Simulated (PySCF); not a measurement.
These compounds are isomers of formula C2H7F3OSi2.

A. `CO[SiH2][SiH2]C(F)(F)F`
B. `C(C(F)(F)F)O[SiH2][SiH3]`
C. SMILES F[Si](F)(F)OCC[SiH3]
D. `FC(F)(F)[SiH2]OC[SiH3]`

Spectrum 1. ¹³C{¹H} NMR (computed): δ 134.2 (C), 69.4 (CH2).

Spectrum 2. ¹³C{¹H} NMR (computed): δ 67.0 (CH2), 15.6 (CH2).

Spectrum 3. ¹³C{¹H} NMR (computed): δ 136.9 (C), 54.7 (CH2).

Spectrum 4. ¹³C{¹H} NMR (computed): δ 141.8 (C), 56.2 (CH3).

Theory: coordinates at the GFN2-xTB level, PBE0/pcSseg-1 with gauge-including orbitals, in PySCF (gas phase, non-relativistic, equivalent nuclei averaged, a single conformation).

δ = σ(ref) − σ, references computed at the same level: ¹³C against TMS. Splittings of carbon signals by F and P are missing where no couplings were computed. Shifts are as computed. Against solution values, carbons near 30 ppm lie about +3 ppm off and those near 130 ppm about +5 ppm. Of 1211 compounds with measured shifts, 218 miss one by over three times the rms of a fit or turn the order of signals round; such compounds aren't used in these exercises.

Question: Which spectrum belongs to which compound?

Answer: 1–B, 2–C, 3–D, 4–A.

- Spectrum 1 (B): 2 ¹³C signals; δC 134.2 is a CF3 carbon; δC 69.4 is an sp3 CH2 bonded to O.
- Spectrum 2 (C): 2 ¹³C signals; δC 67.0 is an sp3 CH2 bonded to O; δC 15.6 is an sp3 CH2 bonded to Si.
- Spectrum 3 (D): 2 ¹³C signals; δC 136.9 is a CF3 carbon; δC 54.7 is an sp3 CH2 bonded to O and Si.
- Spectrum 4 (A): 2 ¹³C signals; δC 141.8 is a CF3 carbon; δC 56.2 is a methyl carbon bonded to O.

Time and hardware: 4 timed runs behind this (PBE0/pcSseg-1 NMR shielding; inputs of 15 atoms) took 19 to 48 s of wall time each, on one thread of various Arm Neoverse and Intel Xeon processors. The hosts were shared with other jobs, which can slow a run.
